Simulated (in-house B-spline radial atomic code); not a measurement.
How numerical settings move a run on the meitnerium ion Mt⁺, [Rn] 5f14 6d6 7s2. Computed with a B-spline radial code for spherical atoms: Dirac-Kohn-Sham LDA VWN5, spherical fractional occupations, Fermi nucleus of rms radius 6.01962 fm.

Command:
```bash
python run_scf.py task.json out
```
Settings of the sound reference run:
```
Z                109
electrons        108
configuration    [Rn] 5f14 6d6 7s2
hamiltonian      dirac
method           lda,vwn
spin_polarised   False
nucleus          fermi
rms_radius       6.01962
mass_number      277
atomic_mass      277.1535
speed_of_light   137.036
knot_spacing     0.22
spline_order     8
gauss_points     12
box_radius       35.29
max_iterations   70
damping          0.5
damped_steps     3
diis_vectors     10
tolerance        1e-08
start            Thomas-Fermi
```

Time taken, with all properties: 2.6 s on 1 thread of Arm Neoverse N1, with other jobs on the host.

It converges in 10 iterations to -43928.855457 hartree, with 6d5/2 at -14.587 eV. The other runs change the listed settings, some to values that make no sense; their results aren't properties of the atom or ion. Radii are in bohr (the nuclear one in fm), a minus after a letter asks for a j subshell, and «unchanged» means within 1e-8 hartree. The run stops when the residual is below 10 × tolerance × max(1, Z/10), or a noise floor if that is larger, and the energy moves by less than 1e-8 × √|E| hartree; so very loose and very tight tolerances often act alike.

| changed settings | outcome |
| --- | --- |
| first_knot = 0.0275 | converged in 10 iterations, energy +7.74e+02 hartree from the reference, 6d5/2 level -3.7e-01 eV |
| first_knot = 9.17e-06 | converged in 10 iterations, energy +8.83e-06 hartree from the reference |
| spline_order = 3, max_iterations = 60, damping = 0.8, tolerance = 1e-10 | converged in 11 iterations, energy +2.04e+00 hartree from the reference, 6d5/2 level -2.5e-02 eV |
| max_iterations = 5 | not converged after 5 iterations, last residual 1.4e-02, last energy +1.78e-03 hartree from the reference |
| spline_order = 4 | converged in 10 iterations, energy +4.85e-02 hartree from the reference, 6d5/2 level -9.1e-04 eV |
| first_knot = 9.17e-05 | converged in 10 iterations, energy -1.97e-04 hartree from the reference |
| spline_order = 3 | converged in 10 iterations, energy +2.04e+00 hartree from the reference, 6d5/2 level -2.5e-02 eV |
| max_iterations = 2, tolerance = 1e-06 | not converged after 2 iterations, last residual 4.1e-01, last energy +1.11e+00 hartree from the reference |
| electrons = 116, configuration = [Rn] 5f14 6d6 7s2 9s2 9p6, max_iterations = 50 | converged in 18 iterations to -43928.0521 hartree, a different physical problem (warning: 9s1/2 has a positive eigenvalue: unbound, held by the box) |
| box_radius = 141.16, max_iterations = 75, diis_vectors = 4 | converged in 10 iterations, energy unchanged, 6d5/2 level -6.2e-05 eV |
| method = scan,scan | stopped with error: meta-GGAs are not served with the Dirac Hamiltonian |
| electrons = 109, configuration = [Rn] 5f14 6d6 7s2 8s-1, max_iterations = 100 | stopped with error: j subshells need the Dirac Hamiltonian and l > 0 |
| max_iterations = 75, diis_vectors = 1, tolerance = 1e-10 | not converged after 75 iterations, last residual 4.4e+00, last energy +3.17e+02 hartree from the reference |
| max_iterations = 3 | not converged after 3 iterations, last residual 1.2e-01, last energy +6.25e-02 hartree from the reference |
| first_knot = 0.00275 | converged in 10 iterations, energy +1.73e+01 hartree from the reference, 6d5/2 level -7.7e-03 eV |
| gauss_points = 16, box_radius = 5.29, max_iterations = 8, start = bare nucleus | not converged after 8 iterations, last residual 4.8e-02, last energy +1.28e-01 hartree from the reference |

(1) What happens with max_iterations = 12?

(2) What happens with spline_order = 10?

(3) What happens with spline_order = 6?

(4) What happens with spline_order = 5?

Results:

(1) Converged in 10 iterations, energy unchanged.

(2) Converged in 10 iterations, energy +1.00e-05 hartree from the reference.

(3) Converged in 10 iterations, energy +5.88e-05 hartree from the reference, 6d5/2 level -4.0e-06 eV.

(4) Converged in 10 iterations, energy +1.80e-03 hartree from the reference, 6d5/2 level -4.8e-05 eV.
